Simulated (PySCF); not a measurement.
Q: What does the PBE0-D3(BJ)/def2-SVP structure of InChI=1S/CH7ClGeSi/c2-1-4-3/h1,4H2,3H3 look like in three dimensions?

A: 
Z-matrix in Å and degrees, rows numbered from 1:
```
Cl
C   1  1.7928
Si  2  1.8988  1  109.48
Ge  3  2.3808  2  108.94  1   -53.18
H   2  1.0997  1  107.86  3   122.31
H   2  1.0997  1  107.70  3  -121.15
H   3  1.4983  2  108.29  1  -173.81
H   3  1.4939  2  109.14  1    68.04
H   4  1.5413  3  110.31  2  -164.03
H   4  1.5410  3  109.52  2   -45.07
H   4  1.5370  3  111.28  2    75.33
```

Si3 (SiH2 silicon) is tetrahedral (angles from 108.3° to 110.9°). Ge4 (germanium bonded to Si and 3 H) is tetrahedral (angles from 108.2° to 111.3°).

Level of theory: PBE0-D3(BJ)/def2-SVP geometry optimisation, gas phase (PySCF).

Point group: C1 (no symmetry element, even within 0.4 Å). No PBE0-D3(BJ)/def2-SVP frequencies stand behind this structure, so it isn't proved a minimum. One conformer, not necessarily the lowest (Cl1–C2–Si3–Ge4 -53°).

Run time: the PBE0-D3(BJ)/def2-SVP geometry optimisation behind this (11 atoms in its input) took 83 s on one thread of Arm Neoverse N1, with a peak memory of 0.49 GiB. The host was shared with other jobs.
